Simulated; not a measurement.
Input (RPA@PBE/cc-pVTZ):

Input:
```yaml
crystal:
  periodic: [false, false, false]
  atoms:
    - {symbol: C, position_ang: [-2.26527395, 0.09155387, 0.14621150]}
    - {symbol: C, position_ang: [-1.20012732, -0.44631619, -0.82098213]}
    - {symbol: C, position_ang: [-0.05768726, 0.48772330, -1.00898531]}
    - {symbol: C, position_ang: [1.34094812, 0.10670598, -0.70215563]}
    - {symbol: C, position_ang: [1.66492936, -0.12390581, 0.76584856]}
    - {symbol: O, position_ang: [0.88322831, -0.05755510, 1.67563148]}
    - {symbol: H, position_ang: [-1.83314336, 0.25154399, 1.13346028]}
    - {symbol: H, position_ang: [-3.09704851, -0.61007991, 0.23658830]}
    - {symbol: H, position_ang: [-2.66589555, 1.04312807, -0.20983385]}
    - {symbol: H, position_ang: [-0.83480515, -1.41115927, -0.45897218]}
    - {symbol: H, position_ang: [-1.68068302, -0.64524406, -1.78994711]}
    - {symbol: H, position_ang: [-0.26979298, 1.51383168, -1.28387099]}
    - {symbol: H, position_ang: [1.62629174, -0.83637248, -1.19824822]}
    - {symbol: H, position_ang: [2.06284369, 0.84632450, -1.06662084]}
    - {symbol: H, position_ang: [2.72967315, -0.38609880, 0.95277063]}
basis:
  gaussian:
    orbitals: cc-pVTZ
hamiltonian:
  xc: pbe
magnetization: {spin_polarized: true, initial_magnetization: 1}
correlation: {method: rpa, electrons: outside_noble_gas}
```

End of the output:

```
integrals: 0.94 GiB planned
1738 factors; integrals over basis functions are off by at most 9.2e-4 eV
0.41 GiB of the device are held for the grids
1.58 GiB of device memory are held for the factors and their scratch space
mean field: 2.18 GiB planned
mean field evaluation 1: about -7353.6687 eV, gradient 6.0e1 eV
mean field evaluation 2: about -7353.6557 eV, gradient 6.0e1 eV
mean field evaluation 4: about -7367.5376 eV, gradient 2.6e1 eV
mean field evaluation 8: about -7370.1363 eV, gradient 2.6e-1 eV
mean field evaluation 16: about -7370.1351 eV, gradient 7.9e-4 eV
mean field evaluation 32: about -7370.1347 eV, gradient 2.8e-1 eV
mean field -7370.13509547 eV, -270.8474691014 hartree, gradient 5.4e-6 eV, S^2 0.753714; 2 other end points of the search recorded, 0 dependent functions left out
6 core orbitals not correlated
reference -7331.39696519 eV, -269.4238690715 hartree; 18, 17 occupied and 282, 283 virtual orbitals, 1738 factors
Total energy: -7378.72292537 eV, -271.1630660295 hartree
```
